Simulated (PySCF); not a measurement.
³³S chemical shifts

- NMR shieldings at PBE0/pcSseg-1/GIAO
- geometry from GFN2-xTB
- program: PySCF 2.14.0 with density-fitted response routines
- gas phase, one conformer, rapidly exchanging positions averaged, no relativistic terms

Shieldings were converted by a linear fit to measured shifts: ³³S: δ = 158.28 − 0.937σ (rms 33.3 ppm, 20 shifts vs sulfate, solution or neat liquid). Occasional misses reach two or three times the rms, and more in compound classes unlike the fitted ones.

**Question.** Give the ³³S shifts of `CSc1cpcc(C)p1`, `Sc1csc(S)c1`, `C#C[C@@]1(C)SCS[C@@H]1C(F)F`, `CSCP(C)(C)=O`.

**Answer.** 
| compound | environment | δ (ppm) |
| --- | --- | --- |
| CSc1cpcc(C)p1 | sulfide sulfur | -225 |
| [SH:1][c:2]1[cH:3][s:4][c:5]([SH:6])[cH:7]1 | S4: aromatic ring sulfur | -84 |
| [SH:1][c:2]1[cH:3][s:4][c:5]([SH:6])[cH:7]1 | S6: thiol sulfur | -328 |
| [SH:1][c:2]1[cH:3][s:4][c:5]([SH:6])[cH:7]1 | S1: thiol sulfur | -340 |
| [CH:1]#[C:2][C@@:3]1([CH3:4])[S:5][CH2:6][S:7][C@@H:8]1[CH:9]([F:10])[F:11] | S5: sulfide sulfur | -141 |
| [CH:1]#[C:2][C@@:3]1([CH3:4])[S:5][CH2:6][S:7][C@@H:8]1[CH:9]([F:10])[F:11] | S7: sulfide sulfur | -215 |
| CSCP(C)(C)=O | sulfide sulfur | -388 |

**Question.** Order these by ³³S shift, lowest first.
A. O=S(=O)(F)C(F)F
B. COc1ccsc1C(=O)F
C. C=Cc1cc([SiH2]S[SiH3])n[nH]1
D. C=NCc1cc(SC)co1
E. NC(=O)C1=CSCCC=C1

**Answer.** C (-620 ppm, sulfur bonded to 2 Si), D (-354 ppm, sulfide sulfur), E (-205 ppm, sulfide sulfur), B (-110 ppm, aromatic ring sulfur), A (-8 ppm, sulfonyl sulfur).

Timing: 9 timed runs behind this (PBE0/pcSseg-1 NMR shielding; inputs of 8 to 20 atoms) took 13 s to 2.2 min of wall time each (median 58 s), on one thread of various Arm Neoverse processors (where recorded). Some hosts were shared with other jobs, which can slow a run.
